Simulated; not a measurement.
The fermium ion Fm+ inside a hard spherical wall (all orbitals vanish at R), configuration held at [Rn] 5f12 7s1 and not refilled when levels cross. Method: scalar-relativistic Kohn-Sham, PBE, spin-polarised, spherical densities, finite nucleus; open shells are filled with parallel spins first (spin-orbit coupling, left out, can overturn this in heavy ions); Fermi nuclear charge, rms radius 5.89 fm (estimated from 0.836 A^(1/3) + 0.57 fm); computed with a radial shooting solver on a logarithmic mesh with Libxc functionals. Eigenvalues in eV for spin up, with the zero of energy where the potential of the charges vanishes at infinity; a dash marks a level that is unbound or too diffuse for the functional's potential to be trusted. A positive occupied level is held by the wall or, in an anion where self-interaction has pushed it up, behind a barrier. The pressure on the wall is -dE/dV.

\begin{tabular}{lrrrrrrrrr}
R (bohr) & E (hartree) & kinetic (hartree) & e(6s) & e(6p) & e(5f) & e(7s) & e(6d, empty) & e(7p, empty) & pressure (GPa) \\ \hline
free & -34692.5182 & 42386.531 & -67.125 & -32.144 & -12.349 & -9.913 & -6.572 & -5.410 & 0 \\
15 & -34692.5182 & 42386.531 & -67.125 & -32.144 & -12.349 & -9.913 & -6.572 & -5.409 & < 0.0001 \\
8 & -34692.5160 & 42386.555 & -67.028 & -32.051 & -12.254 & -9.802 & -6.445 & -4.846 & 0.104 \\
7 & -34692.5104 & 42386.602 & -66.873 & -31.903 & -12.101 & -9.572 & -6.236 & -4.110 & 0.463 \\
6 & -34692.4916 & 42386.727 & -66.524 & -31.576 & -11.754 & -8.912 & -5.725 & -2.419 & 2.11 \\
4 & -34692.1616 & 42388.471 & -63.603 & -28.907 & -8.682 & -0.601 & -0.796 & 13.011 & 77.2 \\
2.5 & -34687.2172 & 42411.536 & -44.732 & -7.543 & 12.910 & 65.988 & 33.639 & 104.50 & 4330 \\
2 & -34675.3426 & 42460.115 & -15.325 & 30.721 & 43.289 & 171.03 & 88.794 & 231.97 & 25500 \\
1.5 & -34622.6276 & 42655.872 & 91.865 & 170.59 & 128.91 & 491.86 & 268.79 & 598.58 & 227000 \\
\end{tabular}

Cost: 9 timed runs behind this needed 0.37 to 0.49 s of wall time each (median 0.46 s), on one thread (processor not recorded).
